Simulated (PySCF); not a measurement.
## Finite-field polarisability of In⁺ (indium, charge +1)

[Kr] 4d10 5s2, closed-shell 1S. Computed with PySCF 2.14 in aug-cc-pwCVTZ-DK3 with one added diffuse shell each of s, p, d, f type (11s10p8d5f1g, 125 functions), with scalar relativity by spin-free X2C-1e. Frozen: [Kr] 4d10. Energy changes in a uniform field (μhartree):

```
axis  F (au)        HF       MP2      CCSD   CCSD(T)
   x  0.0026  -100.076   -96.646   -94.374   -94.374
   x  0.0052  -400.388  -386.669  -377.591  -377.591
```

Problem. Derive α along x at CCSD(T) from the two fields.

Solution. With ΔE = −αF²/2 − γF⁴/24, α = −(16 ΔE(F) − ΔE(2F))/(6F²) = 27.92 bohr³.

Problem. And the mean polarisability at each level?

Solution. HF 29.61, MP2 28.59, CCSD 27.92, CCSD(T) 27.92 bohr³.

The same two fields give the second hyperpolarisability, to two digits from the fit; its basis error is larger: HF 3700, MP2 3700, CCSD 4100, CCSD(T) 4100 au.
